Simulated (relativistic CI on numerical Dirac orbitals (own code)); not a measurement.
Line list: Electric-dipole lines, Hs103+

These numbers are calculated, not measured: Dirac-Coulomb-Breit CI, separate exchange-only KLI orbitals for each configuration, a model potential for QED, unscaled Slater integrals (own radial code, finite nucleus).

CI space (outside the closed core 1s2): 2s2.2p, 2s.2p2, 2p3, 2s2.3s, 2s2.3p, 2s2.3d, 2p2.3s, 2p2.3p, 2s.2p.3s, 2p2.3d, 2s.2p.3p, 2s2.4s, 2s.2p.3d, 2s2.4p, 2s2.4d, 2s2.4f. Levels of other configurations are missing.

```tsv
λ vac (Å)	Lower	Upper	A (s⁻¹)	E lower (10³ cm⁻¹)	E upper (10³ cm⁻¹)
0.4016	2s.2p2 4P_3/2 [4]	2s.2p.3d 4D°_3/2 [73]	6.60e+15	78271	327299
0.4019	2s.2p2 2D_3/2 [6]	2s.2p.3d 2F°_5/2 [79]	8.24e+15	79726	328545
0.4021	2s2.2p 2P°_1/2 [1]	2s2.3d 2D_3/2 [27]	8.42e+15	0	248699
0.4021	2s.2p2 2D_5/2 [5]	2s.2p.3d 2F°_7/2 [72]	8.42e+15	78571	327269
0.4040	2s.2p2 4P_1/2 [2]	2s.2p.3d 4D°_1/2 [35]	1.08e+16	4240	251762
0.4041	2s.2p2 4P_1/2 [2]	2s.2p.3d 2P°_3/2 [34]	9.70e+15	4240	251706
0.4043	2p3 2P°_3/2 [8]	2p2.3d 2D_3/2 [93]	9.05e+15	83986	331355
0.4043	2p3 2P°_3/2 [8]	2p2.3d 2D_5/2 [92]	1.08e+16	83986	331309
0.5613	2s.2p2 4P_5/2 [9]	2s.2p.3d 4D°_7/2 [97]	1.02e+16	153938	332105
0.5614	2s.2p2 4P_5/2 [9]	2s.2p.3d 2D°_5/2 [96]	5.71e+15	153938	332071
0.5616	2s2.2p 2P°_3/2 [3]	2s2.3d 2D_5/2 [36]	7.58e+15	75428	253491
0.5620	2s.2p2 2S_1/2 [10]	2s.2p.3d 2P°_3/2 [102]	5.09e+15	155510	333453
0.5622	2s.2p2 2P_3/2 [11]	2s.2p.3d 2D°_5/2 [101]	1.07e+16	155528	333394
0.5624	2s.2p2 4P_3/2 [4]	2s.2p.3d 4P°_5/2 [39]	6.73e+15	78271	256087
0.5625	2s.2p2 2D_5/2 [5]	2s.2p.3d 2F°_7/2 [40]	7.54e+15	78571	256358
0.5635	2p3 4S°_3/2 [12]	2p2.3d 4P_5/2 [107]	9.82e+15	158632	336090
0.5637	2p3 2D°_5/2 [13]	2p2.3d 2F_7/2 [108]	1.21e+16	158740	336133
0.5656	2s.2p2 2P_1/2 [7]	2s.2p.3d 2P°_3/2 [42]	5.58e+15	79766	256567
0.5656	2p3 2P°_3/2 [8]	2p2.3d 2D_5/2 [43]	7.49e+15	83986	260779
0.5657	2s.2p2 2D_3/2 [6]	2s.2p.3d 2F°_5/2 [41]	5.92e+15	79726	256494
0.5660	2p3 2P°_1/2 [14]	2p2.3d 2D_3/2 [109]	7.48e+15	159640	336322
1.2474	2s.2p2 2D_5/2 [5]	2p3 2D°_5/2 [13]	5.62e+14	78571	158740
1.2484	2s2.2p 2P°_3/2 [3]	2s.2p2 2P_3/2 [11]	1.20e+15	75428	155528
1.2540	2s.2p2 4P_1/2 [2]	2p3 2P°_3/2 [8]	5.87e+14	4240	83986
1.2543	2s2.2p 2P°_1/2 [1]	2s.2p2 2D_3/2 [6]	7.84e+14	0	79726
1.2596	2s.2p2 2P_3/2 [11]	2p3 2P°_3/2 [25]	1.19e+15	155528	234918
1.2656	2s.2p2 2D_3/2 [6]	2p3 2D°_5/2 [13]	5.97e+14	79726	158740
1.5765	2s2.3d 2D_3/2 [27]	2s2.4f 2F°_5/2 [65]	1.58e+15	248699	312132
1.6785	2s2.3d 2D_5/2 [36]	2s2.4f 2F°_7/2 [66]	1.58e+15	253491	313069
4.2410	2s.2p.3s 4P°_3/2 [18]	2s.2p.3p 2D_5/2 [29]	9.68e+13	227417	250996
```

Terms are leading LS components. Brackets give the number of a level in order of energy, since labels repeat. The list gives strong lines, with weight on those to low levels, without lines whose two gauges differ by over a factor of 2.5, among the lowest 116 of 132 levels, so that lines to higher ones, which can be the strongest, are missing. Levels whose partners in the same complex of configurations lie outside the list can be far off, and so can their lines. Rates are taken at the computed energies, electric ones in the length gauge.

At this charge energies of transitions that change n are usually good to better than 1 %, and those within a shell (Δn = 0) to a few per cent.

From the table, what is the radiative lifetime of 2p3 2D°_5/2?

The listed rates from this level add up to about 1.16e+15 s⁻¹, 99 % of its decay; with all channels τ = 8.50e-16 s.

LS names give the leading component of a level, which can be under half, so a name can repeat, a term be missing and a line seem to break the LS rules.

The run behind this took 2.1 s of wall time on one thread (processor not recorded).
